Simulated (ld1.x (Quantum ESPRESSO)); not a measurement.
# Logarithmic derivatives: fluorine (F), PAW

* Element: fluorine (F)
* Generator: ld1.x (Quantum ESPRESSO) 7.5
* Type: PAW
* Functional: PBE
* Relativity: non-relativistic
* Frozen core: [He]
* Valence charge: 7
* Reference configuration: 2s2 2p5
* Partial waves: 2s (bound): rcut 0.70, rcutus 0.80 bohr; 2s channel at 0.7 Ry: rcut 0.70, rcutus 0.80 bohr; 2p (bound): rcut 0.65, rcutus 0.85 bohr; 2p channel at -0.15 Ry: rcut 0.65, rcutus 0.85 bohr
* Local potential: all-electron potential smoothed inside 0.60 bohr (lloc = -2)
* Core correction: Bessel-smoothed model core inside 0.85 bohr
* Augmentation charge: BG, radius 0.50 bohr

The phase is arctan(r·u′/u) with u = r·R(r), unwrapped; energies in Ry, scanned from -4 to 5 Ry. A pole is an energy at which the radial function vanishes at the test radius. The pseudo phase is shifted by a multiple of π to meet the all-electron one at the reference energy, and phase errors are pseudo minus all-electron; the curves can meet again beyond the range given. Levels narrower than the energy grid can be missing from the lists of poles.

Question: For each channel, where are the poles, and over which energies does the pseudopotential scatter like the atom?

Answer:

```csv
channel,radius (bohr),reference energy (Ry),"poles, all-electron","poles, pseudo",unbroken range about the reference energy with phases within 0.05 rad,phase error 1 Ry above the reference energy (rad)
s,0.95,-2.19,none,none,the whole range,-0.000
p,0.95,-0.82,none,none,the whole range,-0.000
```

Phases in the s channel:

```
E (Ry)  all-electron  pseudo
 -4.00         0.287   0.287
 -3.52         0.102   0.102
 -3.04        -0.105  -0.105
 -2.56        -0.319  -0.319
 -2.08        -0.520  -0.520
 -1.60        -0.698  -0.698
 -1.12        -0.846  -0.846
 -0.64        -0.968  -0.968
 -0.16        -1.067  -1.067
  0.32        -1.147  -1.147
  0.80        -1.214  -1.214
  1.28        -1.269  -1.269
  1.76        -1.316  -1.316
  2.24        -1.356  -1.356
  2.72        -1.390  -1.390
  3.20        -1.421  -1.421
  3.68        -1.447  -1.447
  4.16        -1.471  -1.471
  4.64        -1.492  -1.492
```

The run behind this needed 1.8 s of wall time on one thread (processor not recorded).
